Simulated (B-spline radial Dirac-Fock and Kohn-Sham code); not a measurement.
**Magnetic form factor of the 5f shell of Md¹⁵⁺**

System: the Md¹⁵⁺ ion, configuration [Xe] 4f14 5d10 5f6 6s2.

Input file task.json (cfg lists n, l and occupation; rrms is the nuclear radius in fm):

```json
{"items": [{
  "Z": 101,
  "q": 15,
  "cfg": [[1, 0, 2], [2, 0, 2], [2, 1, 6], [3, 0, 2], [3, 1, 6], [3, 2, 10], [4, 0, 2], [4, 1, 6], [4, 2, 10], [4, 3, 14], [5, 0, 2], [5, 1, 6], [5, 2, 10], [5, 3, 6], [6, 0, 2]],
  "A": 258,
  "rrms": 5.8921,
  "do": ["scatter"],
  "s": [0.0, 0.05, 0.1, 0.15, 0.2, 0.25, 0.3, 0.35, 0.4, 0.45, 0.5, 0.6, 0.7, 0.8, 0.9, 1.0, 1.1, 1.2, 1.4, 1.6, 1.8, 2.0, 2.5, 3.0, 3.5, 4.0, 5.0, 6.0],
  "pz": [0, 0.1, 0.2, 0.3, 0.4, 0.5, 0.6, 0.8, 1.0, 1.2, 1.4, 1.6, 1.8, 2.0, 2.5, 3.0, 4.0, 5.0, 7.0, 10.0, 15.0, 20.0, 30.0, 40.0, 60.0, 100.0],
  "hv_scatter": [1000, 5000, 8047.8, 17479.3, 20000, 30000, 100000, 200000]
}]}
```

Run with: `python xray_run.py task.json out`

Level of theory: relativistic Hartree-Fock (Dirac-Fock) wave functions, averaged over the configuration; a radial B-spline solver. ⟨j_K⟩ is the integral of the 5f radial density with the spherical Bessel function j_K(4πsr), s = sin θ/λ.

```tsv
s (Å⁻¹)	⟨j0⟩	⟨j2⟩	⟨j4⟩	⟨j6⟩
0	1.0000	0.0000	0.0000	0.0000
0.05	0.9854	0.0058	0.0000	0.0000
0.1	0.9429	0.0226	0.0002	0.0000
0.15	0.8757	0.0484	0.0009	0.0000
0.2	0.7889	0.0806	0.0028	0.0001
0.25	0.6887	0.1156	0.0063	0.0002
0.3	0.5815	0.1503	0.0120	0.0006
0.35	0.4738	0.1813	0.0199	0.0013
0.4	0.3709	0.2064	0.0302	0.0026
0.45	0.2771	0.2240	0.0422	0.0045
0.5	0.1954	0.2333	0.0556	0.0074
0.6	0.0730	0.2281	0.0830	0.0160
0.7	0.0035	0.1981	0.1061	0.0280
0.8	-0.0246	0.1550	0.1206	0.0420
0.9	-0.0259	0.1095	0.1246	0.0558
1	-0.0134	0.0689	0.1193	0.0673
1.1	0.0033	0.0371	0.1069	0.0753
1.2	0.0188	0.0150	0.0904	0.0790
1.4	0.0373	-0.0049	0.0550	0.0751
1.6	0.0392	-0.0045	0.0263	0.0609
```

Radial moments of the shell: ⟨r²⟩ = 0.7956, ⟨r⁴⟩ = 0.9668, ⟨r⁶⟩ = 1.656 in powers of bohr.

Values without a named source are computed, but for edge energies of neutral atoms, which are taken from tables.
